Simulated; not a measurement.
Reaction (substitution at a C–C bond): `C/C=C/C(F)F` + `N[SiH2]F` → `CN[SiH2]F` + `C=CC(F)F`

Calculated with an electronic-structure code (gas phase, PBE0-D4/def2-TZVP geometries, no zero-point term in ΔE). CCSD(T)/CBS adds triple-zeta CCSD(T) − MP2 to the extrapolated MP2 energy (def2 sets, frozen cores). One conformer a species, not always the lowest.

```
          level  ΔE (kJ/mol)
 MP2/def2-TZVPP         55.9
CCSD/def2-TZVPP         51.6
```

Problem. What does CCSD(T)/CBS give? (Best estimate.)

Solution. The calculation gave: +52.9 kJ/mol. The listed levels differ from it by 3.0, -1.3 kJ/mol.

Largest T1 diagnostic among the species: 0.012.

At CCSD(T), def2-SVP lies −7.3 kJ/mol from the extrapolated value and def2-TZVPP −1.0 kJ/mol. Leaving LDA and LC-ωPBE aside and taking each functional with its dispersion term where it has one, the values, not all of them listed here, spread over 8.2 kJ/mol, from BLYP-D4 to B97M-V.

CCSD(T)/CBS has its own doubt, a few kJ/mol and more with outer-core shells, so smaller differences from it don't rank the levels.

Wall times of runs on species here (7 to 12 atoms): BLYP-D4/def2-TZVPP single point (4 runs), 1.6 to 2.3 s each; PBE0-D4/def2-TZVP vibrational analysis (4 runs), 43 s to 3.2 min each. They ran on 2 to 4 threads of AMD EPYC 7R13 or Arm Neoverse V1 (where recorded). Some hosts were shared, so the times are rough. The program was a development build.
